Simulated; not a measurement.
Ionisation ladder of plutonium, from Pu22+ to Pu43+. Each ion is in the ground configuration listed by NIST, and IE = E(next ion) - E(this ion). All-electron calculation, non-relativistic Kohn-Sham, LDA (Slater exchange, Perdew-Wang correlation), spin-unpolarised, spherical densities, point nucleus; relativity is left out, which matters for an element this heavy. Program: a radial shooting solver on a logarithmic mesh with Libxc functionals.

| species | configuration | E (hartree) | IE, Delta-SCF (eV) | -e(HOMO) (eV) | HOMO | <r> HOMO (bohr) | IE, NIST (eV) | kind | error (eV) |
|---|---|---|---|---|---|---|---|---|---|
| Pu22+ | [Xe] 4f14 5d4 | -26829.3098 | 572.09 | 556.97 | 5d | 0.748 | 575 | theory | -2.9 |
| Pu23+ | [Xe] 4f14 5d3 | -26808.2858 | 602.58 | 587.28 | 5d | 0.741 | 605 | theory | -2.4 |
| Pu24+ | [Xe] 4f14 5d2 | -26786.1413 | 633.44 | 617.95 | 5d | 0.735 | 637 | theory | -3.6 |
| Pu25+ | [Xe] 4f14 5d1 | -26762.8628 | 664.65 | 648.99 | 5d | 0.728 | 668 | theory | -3.3 |
| Pu26+ | [Xe] 4f14 | -26738.4373 | 799.24 | 782.72 | 5p | 0.690 | 820 | theory | -20.8 |
| Pu27+ | [Kr] 4d10 4f14 5s2 5p5 | -26709.0659 | 832.43 | 815.79 | 5p | 0.686 | 850 | theory | -17.6 |
| Pu28+ | [Kr] 4d10 4f14 5s2 5p4 | -26678.4745 | 865.87 | 849.12 | 5p | 0.681 | 890 | theory | -24.1 |
| Pu29+ | [Kr] 4d10 4f14 5s2 5p3 | -26646.6542 | 899.53 | 882.67 | 5p | 0.676 | 930 | theory | -30.5 |
| Pu30+ | [Kr] 4d10 4f14 5s2 5p2 | -26613.5970 | 933.37 | 916.43 | 5p | 0.672 | 1030 | theory | -96.6 |
| Pu31+ | [Kr] 4d10 4f14 5s2 5p1 | -26579.2962 | 967.32 | 950.33 | 5p | 0.667 | 1070 | theory | -102.7 |
| Pu32+ | [Kr] 4d10 4f14 5s2 | -26543.7479 | 1060.1 | 1042.9 | 5s | 0.652 | 1180 | theory | -119.9 |
| Pu33+ | [Kr] 4d10 4f14 5s1 | -26504.7887 | 1094.4 | 1077.4 | 5s | 0.647 | 1220 | theory | -125.6 |
| Pu34+ | [Kr] 4d10 4f14 | -26464.5709 | 1462.3 | 1429.0 | 4f | 0.322 | 1340 | theory | +122.3 |
| Pu35+ | [Kr] 4d10 4f13 | -26410.8328 | 1529.6 | 1495.7 | 4f | 0.318 | 1420 | theory | +109.6 |
| Pu36+ | [Kr] 4d10 4f12 | -26354.6223 | 1597.9 | 1563.6 | 4f | 0.315 | 1500 | theory | +97.9 |
| Pu37+ | [Kr] 4d10 4f11 | -26295.8999 | 1667.3 | 1632.4 | 4f | 0.312 | 1580 | theory | +87.3 |
| Pu38+ | [Kr] 4d10 4f10 | -26234.6268 | 1737.8 | 1702.4 | 4f | 0.309 | 1660 | theory | +77.8 |
| Pu39+ | [Kr] 4d10 4f9 | -26170.7645 | 1809.3 | 1773.4 | 4f | 0.306 | 1740 | theory | +69.3 |
| Pu40+ | [Kr] 4d10 4f8 | -26104.2747 | 1881.8 | 1845.4 | 4f | 0.304 | 1820 | theory | +61.8 |
| Pu41+ | [Kr] 4d10 4f7 | -26035.1195 | 1955.4 | 1918.4 | 4f | 0.301 | 1890 | theory | +65.4 |
| Pu42+ | [Kr] 4d10 4f6 | -25963.2615 | 2029.9 | 1992.5 | 4f | 0.298 | 1990 | theory | +39.9 |
| Pu43+ | [Kr] 4d10 4f5 | -25888.6635 | 2105.5 | 2067.5 | 4f | 0.295 | 2070 | theory | +35.5 |

Reference values: NIST Atomic Spectra Database (exp. = measured, semi-emp. = semi-empirical, theory = theoretical value adopted there). The ionisation energy per charge of the ion left behind rises most, in proportion, at Pu34+ ([Kr] 4d10 4f14), from 32.188 to 41.780 eV. Relativity is left out here, which matters for elements this heavy. Spin polarisation and multiplet splitting are left out, so open shells lie too high by an amount that depends on their filling.

Beside tabulated values, note that spin-unpolarised runs miss the spin-polarisation part of the exchange energy of open shells.

Timing: 23 timed runs behind this took 0.09 to 0.12 s of wall time each (median 0.1 s), on one thread (processor not recorded).
